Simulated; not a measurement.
Reactions of `C/C=C\CC`.

Computed with an electronic-structure code on PBE0-D4/def2-TZVP structures; ΔE is electronic, products minus reactants. CBS: MP2 limit from def2 TZ/QZ plus the TZ coupled-cluster correction, frozen cores. This one scheme is used for every species. Double bonds are as drawn, so ΔE can hold a change between cis and trans. Triplets are unrestricted, without spin–orbit coupling. One conformer a species, not always the lowest.

Problem. Order these by ΔE at CCSD(T)/CBS, lowest first. (Best estimate.)
A. `C/C=C\CC` + HCl → `CC/C=C\Cl` + CH₄
B. `C/C=C\CC` + ethylene → `C=C/C=C\C` + ethane
C. `C/C=C\CC` → `C/C=C\C` + `[CH2]` (triplet)
D. `C/C=C\CC` + `OBCl` → `COBCl` + `C/C=C\C`

Solution. B (-6.3 kcal/mol), A (+2.5 kcal/mol), D (+13.1 kcal/mol), C (+104.0 kcal/mol).

Largest T1 diagnostic: 0.012, for `COBCl`.

Wall-clock times of runs on species here: PBE0-D4/def2-TZVP vibrational analysis (11 runs), 1.5 s to 4.2 min each. They ran on 2 to 4 threads of various AMD EPYC, Arm Neoverse and Intel Xeon processors (where recorded). Some shared hosts; development build.
